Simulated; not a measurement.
A set of 12 reactions (redistribution), with CCSD(T)/CBS values in kJ/mol:

```csv
reaction,ΔE
`N[Si](N)(Br)Br` + `NBN` → `N[Si](N)(N)Br` + `NBBr`,38.9
`[CH3][AlH][C](=N)Cl` + `CS[SiH2][SiH3]` → `[CH3][AlH][S]C` + `N=C(Cl)[SiH2][SiH3]`,-44.2
`F[SiH2]C[SiH3]` + `N[Si@H](O)[Si@H](N)O` → `O[SiH2]C[SiH2]F` + `N[SiH2][SiH](N)O`,11.0
`[CH3][Al]([CH3])[GaH2]` + `[F][Al]([Cl])[O][SiH3]` → `[CH3][Al]([CH3])[F]` + `[SiH3][O][Al]([Cl])[GaH2]`,-32.5
`C=C[CH2][AlH][F]` + `F[CH]([SiH3])[Al]([F])[Cl]` → `[F][AlH][CH](F)[SiH3]` + `C=C[CH2][Al]([F])[Cl]`,1.2
`C[CH](C)[Al]([Cl])[Cl]` + `CC(C)[CH2][AlH2]` → `C[CH](C)[Al]([Cl])[CH](C)C` + `[AlH2][CH2]Cl`,214.3
`O[SiH](S)Br` + `N[Si]Cl` → `O[Si](S)(Cl)Br` + `N[SiH]`,45.4
`[CH3][Al]([CH3])[GaH2]` + `N#[C][In]([Cl])[Cl]` → `[CH3][Al]([Cl])[GaH2]` + `[CH3][In]([Cl])[C]#N`,-74.9
`[SiH3]OBC=S` + `C[O][Al]([OH])[F]` → `OBC=S` + `C[O][Al]([F])[O][SiH3]`,-24.4
`C[CH](C)[Al]([Cl])[Cl]` + `C[NH][SnH3]` → `C[NH][Al]([Cl])[Cl]` + `C[CH](C)[SnH3]`,-95.2
`C=C[CH2][AlH][F]` + `NC1(F)BN1` → `C=C[CH2][Al]([F])[F]` + `NC1BN1`,-223.7
`[CH3][Al]([CH3])[GaH2]` + `F[CH2][GaH][F]` → `[F][GaH][CH2][GaH2]` + `[CH3][Al]([CH3])[F]`,-332.6
```

Gas-phase electronic energies from the program, PBE0-D4/def2-TZVP geometries. CCSD(T)/CBS is the MP2 limit (def2-TZVPP, def2-QZVPP) plus CCSD(T) − MP2 in def2-TZVPP, frozen cores. This one scheme is used for every species. DFT in def2-TZVPP. B3LYP here is the variant with VWN-RPA as its local correlation; programs differ in this. Elements past krypton have def2 core potentials. For Br, Ga, In, Sn outer-core shells are correlated without core-valence functions, which leaves a few kJ/mol of doubt a bond. Scalar relativity is left out up to krypton. One conformer a species, not always the lowest. Close contacts that the SMILES don't draw, and that count in the energies: Ga···F 2.19 Å in `[F][GaH][CH2][GaH2]`.

Q: Give the mean, mean absolute and largest difference (level minus CCSD(T)/CBS, kJ/mol) for: r2SCAN-D4, ωB97X-V, ωB97M-V, B2PLYP, PBE, r2SCAN, B3LYP, HF/def2-TZVPP, MP2/def2-TZVPP, CCSD/def2-TZVPP, CCSD(T)/def2-TZVPP, HF/def2-QZVPP, SCS-MP2/def2-QZVPP, CCSD/CBS(def2). (An estimate is asked.)

A: the program gave:
```tsv
level	mean	mean absolute	largest
r2SCAN-D4	3.4	4.0	18.6
ωB97X-V	3.3	4.7	20.5
ωB97M-V	2.4	3.8	17.3
B2PLYP	1.5	2.4	8.6
PBE	7.1	9.9	37.2
r2SCAN	3.5	4.1	18.6
B3LYP	4.1	6.2	27.7
HF/def2-TZVPP	3.2	6.4	27.6
MP2/def2-TZVPP	-2.5	4.0	-20.1
CCSD/def2-TZVPP	-0.1	1.9	4.7
CCSD(T)/def2-TZVPP	-0.1	1.5	4.7
HF/def2-QZVPP	3.1	6.3	27.5
SCS-MP2/def2-QZVPP	-1.5	2.1	-6.8
CCSD/CBS(def2)	0.0	1.3	3.5
```

The largest T1 diagnostic in the set is 0.016, for `OBC=S` (customary mark 0.02).

CCSD(T)/CBS is a level of theory with its own doubt, and the functionals carry their triple-zeta basis error, so these figures describe this set and don't rank the functionals.

Wall times of runs on species here (5 to 22 atoms): PBE0-D4/def2-TZVPP single point (43 runs), 0.96 to 12 s each on 2 to 4 threads, plus one NVIDIA H100 GPU for 3 of the runs; B97M-V/def2-TZVPP single point (36 runs), 2.2 to 19 s each on 2 to 4 threads, plus one NVIDIA H100 GPU for one of the runs; CCSD(T)/def2-QZVPP single point (6 runs), 14 s to 6.5 min each on 2 threads, plus one NVIDIA H100 GPU for 4 of the runs; PBE0-D4/def2-TZVP vibrational analysis (35 runs), 22 s to 8.3 min each on 2 to 4 threads, plus one NVIDIA H100 GPU for 2 of the runs. They ran on various AMD EPYC, Arm Neoverse and Intel Xeon processors (where recorded). Some hosts and some GPUs were shared with other jobs. The program was a development build.
